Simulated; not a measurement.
## Ligand exchange: C4H7ClSi + BH(CH3)Cl → C3H4Cl2Si + BH(CH3)2

Species: C4H7ClSi `C#C[Si](C)(C)Cl`, singlet; BH(CH3)Cl, singlet; C3H4Cl2Si `C#C[Si](C)(Cl)Cl`, singlet; BH(CH3)2, singlet. The partners trade CH3 for Cl: Si–CH3 and B–Cl bonds give way to Si–Cl and B–CH3.

Shapes, held fixed at every level: PBE0-D4/def2-TZVP. Programs: an electronic-structure code. Electronic energies: no zero-point or thermal term.

| level | kind | ΔE (kJ/mol) | less CCSD(T)/CBS estimate |
| --- | --- | --- | --- |
| PBE-D4/def2-TZVPP | GGA | +6.0 | +1.4 |
| r2SCAN-D4/def2-TZVPP | meta-GGA | +3.9 | -0.7 |
| B3LYP-D4/def2-TZVPP | global hybrid | +3.5 | -1.1 |
| wB97M-V/def2-TZVPP | range-separated hybrid | +3.7 | -0.9 |
| B2PLYP/def2-TZVPP | double hybrid | +4.8 | +0.2 |
| CCSD/def2-TZVPP | coupled cluster or CI | +6.7 | +2.1 |
| CCSD(T)/CBS estimate | coupled cluster or CI | +4.6 | 0.0 |

The highest level, CCSD(T)/CBS estimate, gives ΔE = +4.6 kJ/mol; the levels span +3.5 to +6.7. The column of differences is taken from that level and isn't an error. No measured value is set beside it here. The CBS estimate extrapolates MP2 from def2-TZVPP and def2-QZVPP and adds CCSD(T) − MP2 in the triple-zeta set, cores frozen.

Timing: 27 of the runs behind this (inputs of 7 to 13 atoms) took 1.8 s to 3.5 min of wall time each (median 4.5 s), on 2 to 4 threads of AMD EPYC 7R13 or Arm Neoverse V2 (where recorded), plus one NVIDIA H100 GPU for 6 of the runs. Some hosts and some GPUs were shared, and the program was a development build.
